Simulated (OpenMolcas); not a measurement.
## At III: effect of the IPEA shift

* Program: OpenMolcas 26.06
* Basis: ANO-RCC-VTZP [8s7p5d3f2g]
* Scalar Hamiltonian: DKH2, point nucleus
* Active space: 3 electrons in 3 orbitals (6p)
* State averaging: 2S+1 = 4 odd, 1 root; 2S+1 = 2 odd, 8 roots
* Spin-orbit coupling: state interaction with AMFI integrals over the reference wave functions, term energies averaged over their components

Methods on the same reference wave functions:
A. CASSCF
B. SS-CASPT2, IPEA 0 Eh, imaginary shift 0.1 Eh (closed shells correlated: 5d 6s)
C. SS-CASPT2, IPEA 0.25 Eh, imaginary shift 0.1 Eh (closed shells correlated: 5d 6s)

Energies in cm⁻¹ above 6s² 6p³ ⁴S°_3/2.

```tsv
Level	A	B	C
6s² 6p³ ⁴S°_3/2 [51 %]	0.0	0.0	0.0
6s² 6p³ ²D°_3/2 [56 %]	20644	20110	20120
6s² 6p³ ²D°_5/2	27951	26240	26260
6s² 6p³ ²P°_1/2	38851	35960	35920
6s² 6p³ ²P°_3/2 [63 %]	57636	55530	55510
```

Between B and C the level of the table that moves most is 6s² 6p³ ²P°_1/2, by 45 cm-1 (lowest in C, highest in B). Moves below CASPT2's spread within the term are not significant.

From A to B the spin-free energies of the other terms of 6s² 6p³ shown, above ⁴S°, scale by factors of 0.78 to 0.82.

The lowest spin-free term lies below A's lowest term by 0.512 hartree in B, 0.501 hartree in C.

Term energies are means over components that CASPT2 splits; among the terms shown or strongly mixed into the levels shown the widest spread is 190 cm-1 (6s² 6p³ ²D°, C). Spin-orbit splittings of 6p shells tend to come out small when the coupling is added on scalar orbitals. With the s shell closed, the reference lacks s² → p² mixing. Only configurations of the active space appear.

A share in square brackets marks a mixed level and gives the weight of the term that names it, the lowest over the columns. ° marks odd parity.

Cost: 3 timed runs behind this needed 3.1 to 5.2 s of wall time each, on one thread (processor not recorded).
